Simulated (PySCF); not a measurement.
**U(76+): ionisation energy**

U(76+) [Ne] 3s2 3p4 (3P) → U(77+) [Ne] 3s2 3p3 (4S), as a difference of total energies. Calculation: PySCF 2.14, in an even-tempered Gaussian basis (17 s from 25 bohr⁻², ratio 2.5; 13 p from 33 bohr⁻², ratio 2.5; 4 d from 130 bohr⁻², ratio 2.7; 4 f from 200 bohr⁻², ratio 2.7); the spin-free X2C one-electron Hamiltonian (Gaussian nucleus). Correlated levels: outer shells: 1s2 frozen; virtual orbitals above 40 to 60 times the deepest correlated orbital energy dropped. The calculations carry no spin-orbit coupling.

| method | ionisation energy (eV) |
| --- | --- |
| UHF | 10333.7 |
| MP2 (outer shells) | 10335.1 |
| SCS-MP2 (outer shells) | 10335.1 |
| CCSD (outer shells) | 10335.1 |
| CCSD(T) (outer shells) | 10335.1 |

Spin-orbit coupling is strong in these open shells (close to jj coupling). The scalar numbers leave it out and a first-order estimate fails, so it can dominate the gap to the real levels.

The ground level that NIST lists for one species does not belong to the high-spin term computed here, so part of any gap is the choice of state.

Breit and QED terms and the two-electron picture change are absent.

For comparison: 10040 ± 110 eV (theoretical estimate listed by NIST; NIST Atomic Spectra Database, ionization energies).
